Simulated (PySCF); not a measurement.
## Excitation energy of At²⁺ by level of theory

At²⁺ [Xe] 4f14 5d10 6s2 6p3 (4S) → At²⁺ [Xe] 4f14 5d10 6s2 6p2 6d1 (high-spin determinant), as a difference of total energies. All numbers are calculated (PySCF 2.14, the spin-free X2C one-electron Hamiltonian (Gaussian nucleus), in x2c-TZVPPall with one added diffuse shell each of s, p, d, f type (12s8p7d4f, 99 functions)). Correlated levels: valence: [Xe] 4f14 5d10 frozen; valence and next inner shell: [Kr] 4d10 4f14 frozen. The calculations carry no spin-orbit coupling.

```
                                method  excitation energy (cm⁻¹)
                                   UHF                    115910
                                   LDA                    110180
                                  PBE0                    111520
                                r2SCAN                    113940
                         MP2 (valence)                    114550
    MP2 (valence and next inner shell)                    114650
SCS-MP2 (valence and next inner shell)                    114340
```

Q: Estimate what PBE gives.

A: 108880 cm⁻¹, closest to LDA among the rows shown.

Q: Estimate what SCS-MP2 (valence) gives.

A: 114590 cm⁻¹, closest to MP2 (valence) among the rows shown.

Spin-orbit coupling is strong in these open shells (close to jj coupling). The scalar numbers leave it out and a first-order estimate fails, so it can dominate the gap to the real levels.

The promoted electron is Rydberg-like, and one or two diffuse shells describe it only roughly, which tends to raise the upper state.

One determinant can mix LS terms or lose the atom's symmetry, so its energy needn't be that of a pure term.
